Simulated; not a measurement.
Reactions of `BNCCN`.

Program: an electronic-structure code. Geometries: PBE0-D4/def2-TZVP. ΔE: electronic, gas phase. CCSD(T)/CBS adds triple-zeta CCSD(T) − MP2 to the extrapolated MP2 energy (def2 sets, frozen cores). This one scheme is used for every species. Functionals use def2-TZVPP. Each species was taken in one conformer, which may not be the lowest. Close contacts that the SMILES don't draw, and that count in the energies: Al···N 2.27 Å in `BNC[CH2][AlH2]`.

```csv
reaction,B2PLYP (kcal/mol),HF/CBS(def2) (kcal/mol),PBE-D4 (kcal/mol),CCSD(T)/CBS(def2) (kcal/mol)
`BNCCN` + ethanol → `CCOCN` + `BNC`,3.2,1.9,3.6,4.9
`BNCCN` + `[OH][AlH][CH2]S` → `B[O][AlH][CH2]S` + `NCCN`,5.2,0.2,7.2,5.7
`BNCCN` + H₂ → `BNCC` + NH₃,-22.3,-25.0,-20.2,-21.5
`BNCCN` + H₂O → `NCCO` + `BN`,4.7,2.2,5.8,6.7
`BNCCN` + CH₃NH₂ → `CNCCN` + `BN`,-0.2,-0.4,-0.2,-0.1
`BNCCN` + `[AlH3]` → `BNC[CH2][AlH2]` + NH₃,-17.1,-12.7,-19.2,-19.5
```

Largest T1 diagnostic: 0.013, for `B[O][AlH][CH2]S`.

Wall-clock times of runs on species here: CCSD(T)/def2-TZVPP single point (17 runs), 0.1 s to 15 min each. They ran on 2 to 4 threads of various AMD EPYC and Arm Neoverse processors (where recorded), plus one NVIDIA H100 GPU for one of the runs. Some shared hosts and GPUs; development build.
